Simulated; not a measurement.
Values are calculated unless marked as measured or tabulated.
Ionisation of the astatine ion At3+, [Hg] 6p2, to At4+, [Hg] 6p1, under several functionals. Dirac Kohn-Sham, spin-unpolarised, spherical densities, finite nucleus; open shells are shared between the two j in proportion to 2j + 1; a radial shooting solver on a logarithmic mesh with Libxc functionals.

functional                                      E(At3+) (hartree)  Exc (hartree)  IE (eV)  -e(HOMO) (eV)  <r> HOMO (bohr)  IE error (eV)
PW91                                                  -22919.4356      -416.6746   37.531         31.263            2.320         -2.119
LDA (Slater exchange, Perdew-Wang correlation)        -22905.3666      -402.4775   37.833         31.516            2.312         -1.817
AM05                                                  -22905.8952      -403.0146   37.467         31.189            2.311         -2.183
B86b exchange with PBE correlation                    -22918.9502      -416.1824   37.461         31.202            2.319         -2.189
Wu-Cohen GGA                                          -22915.9980      -413.2059   37.532         31.263            2.310         -2.118
XLYP                                                  -22919.7438      -416.9718   37.448         31.153            2.333         -2.202
HCTH/407                                              -22929.9278      -427.5469   37.592         31.324            2.315         -2.058

NIST Atomic Spectra Database: 39.650 eV (semi-empirical). Closest: LDA (Slater exchange, Perdew-Wang correlation). The Delta-SCF values span 0.38 eV, the total energies 24.56 hartree. The highest occupied level is 6p3/2. Spin polarisation and multiplet splitting are left out, so open shells lie too high by an amount that depends on their filling. Sharing an open shell by 2j + 1 raises it above the true ground level by a part of the spin-orbit splitting, which enters the differences from NIST.

Beside tabulated values, note that spin-unpolarised runs miss the spin-polarisation part of the exchange energy of open shells.

Timing: 14 timed runs behind this needed 0.16 to 0.17 s of wall time each (median 0.16 s), on one thread of Arm Neoverse V2. The hosts were shared with other jobs.
